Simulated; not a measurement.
Values are calculated unless marked as measured or tabulated.
Exchange energies: the exact (Fock) value of the Kohn-Sham orbitals and density-functional approximations, as 100 (|E| - |E exact|)/|E exact|, negative where the magnitude is too small. Species: Yb+ [Xe] 4f14 6s1; Am [Rn] 5f7 7s2; Cu [Ar] 3d10 4s1; He [He]. Code: a radial shooting solver on a logarithmic mesh with Libxc functionals. Model: non-relativistic Kohn-Sham, exchange-only B88, spin-polarised, spherical densities, point nucleus. Every spin shell is full or empty, so the densities are truly spherical. Functionals are evaluated on that one density, not self-consistently.

functional            Yb+        Am        Cu        He
exact (hartree)  -275.658  -454.715  -65.5031  -1.01216
LDA                 -3.79     -3.51     -5.61    -13.60
B88                 +0.35     +0.06     +0.57     +0.38
PBE                 -0.08     -0.32     +0.08     -0.74
PW91                +0.32     +0.05     +0.52     -0.43
WC                  -0.39     -0.57     -0.58     -2.88
G96                 +0.73     +0.48     +0.78     +0.65
TPSS                -0.13     -0.46     +0.48     +0.70
SCAN                +0.29     +0.02     +0.60     +0.72
r2SCAN              +0.05     -0.22     +0.35     +0.72

Cost: 4 timed runs behind this took 0.06 to 0.32 s of wall time each, on one thread (processor not recorded).
